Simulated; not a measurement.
Consider the formal exchange of groups at the Si–B bond: `OB(F)[SiH2]Br` + `C#COC` → `C#CO[SiH2]Br` + `CB(O)F`.

Isolated molecules relaxed with PBE0-D4/def2-TZVP; ΔE leaves out vibrations. CCSD(T)/CBS is the MP2 limit (def2-TZVPP, def2-QZVPP) plus CCSD(T) − MP2 in def2-TZVPP, frozen cores. This one scheme is used for every species. Functionals use def2-TZVPP. For Br outer-core shells are correlated without core-valence functions, which leaves a few kJ/mol of doubt a bond. Scalar relativity is left out up to krypton. Each species was taken in one conformer, which may not be the lowest.

```
             level  ΔE (kJ/mol)
            PBE-D4       -180.1
           ωB97X-V       -195.4
               PBE       -180.8
           r2SCAN0       -205.1
SCS-MP2/def2-TZVPP       -209.8
    MP2/def2-QZVPP       -216.3
      HF/CBS(def2)       -215.0
     MP2/CBS(def2)       -216.8
```

**Question.** What does CCSD(T)/CBS give? (Best estimate.)

**Answer.** Computed: -205.1 kJ/mol. The listed levels differ from it by 25.0, 9.7, 24.3, 0.0, -4.7, -11.2, -9.9, -11.7 kJ/mol.

Largest T1 diagnostic among the species: 0.012.

From PBE to PBE0 (25 % exact exchange), in def2-TZVPP and without D4, ΔE moves by −10.1 kJ/mol. At CCSD(T), def2-SVP lies +18.4 kJ/mol from the extrapolated value and def2-TZVPP +2.3 kJ/mol.

CCSD(T)/CBS has its own doubt, a few kJ/mol and more with outer-core shells, so smaller differences from it don't rank the levels.

Wall times of runs on species here (8 atoms): PBE-D4/def2-TZVPP single point (4 runs), 1.4 to 5.5 s each; wB97X-V/def2-TZVPP single point (4 runs), 4.6 to 13 s each; PBE0-D4/def2-TZVP relaxation (4 runs), 28 to 35 s each; PBE0-D4/def2-TZVP vibrational analysis (3 runs), 2.1 to 2.6 min each. They ran on 2 to 4 threads of Arm Neoverse V1 or Intel Xeon Platinum 8488C (where recorded). Some hosts were shared, so the times are rough. The program was a development build.
